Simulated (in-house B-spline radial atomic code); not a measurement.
Atomic self-consistent-field run: I²⁺. Computed with an all-electron radial atomic-structure program (B-spline basis): scalar-relativistic (X2C) BP86, spin-polarised, spherical fractional occupations, Fermi nucleus of rms radius 4.75 fm.

Command:
```bash
python run_scf.py task.json out
```
Settings (nuclear radius in fm, mass in u):
```
Z                53
configuration    [Kr] 4d10 5s2 5p3
hamiltonian      x2c
method           b88,p86
spin_polarised   True
nucleus          fermi
rms_radius       4.75
atomic_mass      126.90447
speed_of_light   137.035999084
```

Output (hartree, bohr):
```
 radial grid: 79 intervals, B-splines of order 8, outer radius 53.7037 bohr

 iter        energy (Eh)    residual
    1       -7110.113529    4.67e-01
    2       -7111.937827    3.46e-01
    3       -7115.343331    3.96e-02
    4       -7115.397827    1.23e-02
    5       -7115.399977    3.26e-03
    6       -7115.400203    1.06e-03
    7       -7115.400229    1.46e-04
    8       -7115.400229    9.83e-06
    9       -7115.400229    4.77e-07

 total energy                     -7115.40023
 kinetic                            7543.3556
 electron-nucleus                 -17257.8259
 Hartree                            2782.5455
 exchange-correlation               -183.4755

 orbital      occ     eigenvalue          <r>       <r^2>       <1/r>       r_max
 1s up      1.000     -1210.6872    0.0266117 0.000969992     59.7248     0.01681
 1s down    1.000     -1210.6829    0.0266117 0.000969987     59.7249     0.01681
 2s up      1.000      -187.7024     0.116641    0.016108      13.596     0.09901
 2s down    1.000      -187.7005     0.116641   0.0161079     13.5959     0.09901
 2p up      3.000      -168.6903     0.102169   0.0127578      12.526     0.07914
 2p down    3.000      -168.6867     0.102169   0.0127579     12.5259     0.07914
 3s up      1.000       -38.4954     0.313835    0.112713     4.79536      0.2858
 3s down    1.000       -38.4917     0.313827    0.112705     4.79534      0.2858
 3p up      3.000       -32.3178     0.311816    0.112868     4.46387      0.2794
 3p down    3.000       -32.3136     0.311807    0.112858     4.46391      0.2794
 3d up      5.000       -22.9967     0.288662   0.0986224     4.20047      0.2317
 3d down    5.000       -22.9927     0.288646   0.0986089     4.20061      0.2317
 4s up      1.000        -7.3771     0.739954    0.618859     1.91574      0.6807
 4s down    1.000        -7.3683      0.73983    0.618468      1.9155      0.6809
 4p up      3.000        -5.4369     0.791773    0.714705     1.73416      0.7148
 4p down    3.000        -5.4277     0.791072    0.713003     1.73487       0.715
 4d up      5.000        -2.5964     0.921455    0.994328     1.44189      0.7782
 4d down    5.000        -2.5814     0.916047    0.980498     1.44802       0.778
 5s up      1.000        -1.3609      1.87754     3.95452    0.696812        1.68
 5s down    1.000        -1.2752      1.86851     3.93057    0.704526        1.66
 5p up      3.000        -0.9389       2.1918     5.40983    0.586173       1.933

 Slater integrals (Eh)
   F0(5s up,5s up)               0.479133
   F0(5s up,5s down)             0.480328
   F0(5s up,5p up)               0.440040
   G1(5s up,5p up)               0.294091
   F0(5s down,5s down)           0.481553
   F0(5s down,5p up)             0.440793
   F0(5p up,5p up)               0.410766
   F2(5p up,5p up)               0.223452
```


One-electron X2C: radii and densities carry no picture-change correction, so inner-shell <1/r> comes out high (for 1s by about 2 % at Z = 33, 5 % at 54, 10 % at 75, 30 % at 118) and <r> low.

Run time: the calculation behind this needed 0.18 s on one thread (processor not recorded).
